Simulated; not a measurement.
Reaction (redistribution): `[F][Nb]([F])(=[S])[Cl]` + `BB[SiH2]C` → `[CH3][Nb]([F])(=[S])[Cl]` + `BB[SiH2]F`

Program: an electronic-structure code. Geometries: PBE0-D4/def2-TZVP. ΔE: electronic, gas phase. CCSD(T)/CBS adds triple-zeta CCSD(T) − MP2 to the extrapolated MP2 energy (def2 sets, frozen cores). Functionals use def2-TZVPP. B3LYP here is the variant with VWN-RPA as its local correlation; programs differ in this. def2 core potentials past Kr. For Nb outer-core shells are correlated without core-valence functions, which leaves a few kJ/mol of doubt a bond. Each species was taken in one conformer, which may not be the lowest.

`[F][Nb]([F])(=[S])[Cl]`:

Z-matrix (Å, degrees):
```
Nb
F 1 1.846
S 1 2.123 2 108.1
Cl 1 2.268 2 110.5 3 118.2
F 1 1.846 2 111.3 3 -118.6
```

`BB[SiH2]C`:

Cartesian coordinates in Å:
```
B 0.229 1.666 -1.813
B 0.207 0.137 -1.327
Si -0.685 -0.180 0.467
C 0.385 -1.225 1.604
H -0.687 2.176 -2.398
H 1.126 2.401 -1.496
H 0.635 -0.844 -1.864
H -1.959 -0.894 0.147
H -1.064 1.082 1.167
H 0.625 -2.181 1.134
H -0.134 -1.422 2.545
H 1.322 -0.714 1.835
```

`[CH3][Nb]([F])(=[S])[Cl]`:

Cartesian coordinates in Å:
```
C -1.023 -0.176 -0.465
Nb 0.922 0.085 0.333
F 2.105 -0.817 -0.772
S 1.231 2.184 0.205
Cl 0.855 -0.590 2.505
H -1.071 0.181 -1.498
H -1.263 -1.246 -0.434
H -1.755 0.380 0.127
```

`BB[SiH2]F`:

```xyz
9

B    -1.770    0.044    0.107
B    -0.292    0.522    0.540
Si    1.373   -0.232   -0.284
F     1.080   -1.348   -1.404
H    -2.366    0.564   -0.796
H    -2.315   -0.886    0.636
H    -0.070    1.355    1.375
H     2.150    0.855   -0.940
H     2.211   -0.873    0.766
```

(1) Is it downhill or uphill in electronic energy at CCSD(T)/CBS, and by how much? (Estimate.)

(2) What do these levels give: BLYP-D4, B3LYP-D4, ωB97M-V, B2PLYP, revPBE, BLYP, PBE0, B3LYP, BHLYP, RPA@PBE/def2-TZVPP, CCSD/def2-SVP, SCS-MP2/def2-QZVPP? (An estimate is asked.)

(3) What do rigid-rotor, harmonic-oscillator terms from PBE0-D4/def2-TZVP frequencies (298.15 K, 1 bar) make of the CCSD(T)/CBS value? (An estimate is asked.)

Largest T1 diagnostic among the species: 0.023, so the coupled-cluster value is less sure than usual.

## Answers

(1) The calculation gave: Uphill: ΔE = +0.27 eV.

(2) Computed: BLYP-D4 0.46, B3LYP-D4 0.38, ωB97M-V 0.38, B2PLYP 0.36, revPBE 0.54, BLYP 0.46, PBE0 0.44, B3LYP 0.39, BHLYP 0.29, RPA@PBE/def2-TZVPP 0.33, CCSD/def2-SVP 0.46, SCS-MP2/def2-QZVPP 0.25 eV.

(3) Computed: ΔZPE = -0.03 eV, ΔH = +0.24 eV, ΔS = -3 J/(mol·K), ΔG = +0.25 eV. Modes under 50 cm⁻¹ make the entropy rough.

At CCSD(T), def2-SVP lies +0.25 eV from the extrapolated value and def2-TZVPP +0.03 eV. From PBE to PBE0 (25 % exact exchange), in def2-TZVPP and without D4, ΔE moves by −0.09 eV.

Wall times of runs on species here (5 to 12 atoms): BLYP-D4/def2-TZVPP single point (4 runs), 2.5 to 3.7 s each; CCSD(T)/def2-SVP single point (4 runs), 2.9 to 11 s each; B97M-V/def2-TZVPP single point (4 runs), 12 to 15 s each; wB97M-V/def2-TZVPP single point (4 runs), 13 to 19 s each; PBE0-D4/def2-TZVP relaxation (4 runs), 27 s to 1.8 min each; CCSD(T)/def2-TZVPP single point (4 runs), 69 s to 10 min each. They ran on 2 to 4 threads of Arm Neoverse V1 (where recorded). Some hosts were shared, and the program was a development build.
